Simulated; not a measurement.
Problem. Charge is removed step by step from the 3p3/2 level of neutral arsenic, starting from [Ne] 3s2 3p(1/2: 2, 3/2: 4) 3d10 4s2 4p3. Calculated with a radial shooting solver on a logarithmic mesh with Libxc functionals: Dirac Kohn-Sham, PBE, spin-unpolarised, spherical densities, finite nucleus; open shells fill j = l - 1/2 first; Fermi nuclear charge, rms radius 4.0968 fm. At the starting occupation the eigenvalue is -131.87 eV. Estimate the energy to remove one whole electron from this level, the eigenvalue at the end, and how far E(n) bends from a straight line.

Solution. Delta-SCF 142.61 eV; final eigenvalue -153.88 eV; the deviation from the straight line is -2.755 eV at 0.5 electron removed, the largest on the grid computed. Slater's transition state (half an electron removed) gives 142.48 eV. Integrating minus the eigenvalue over the occupation (Janak's theorem) gives 142.61 eV. The mean slope of the eigenvalue, de/dn, is 22.0 eV per electron.

Time and hardware: 5 timed runs behind this needed 0.08 s of wall time each, on one thread (processor not recorded).
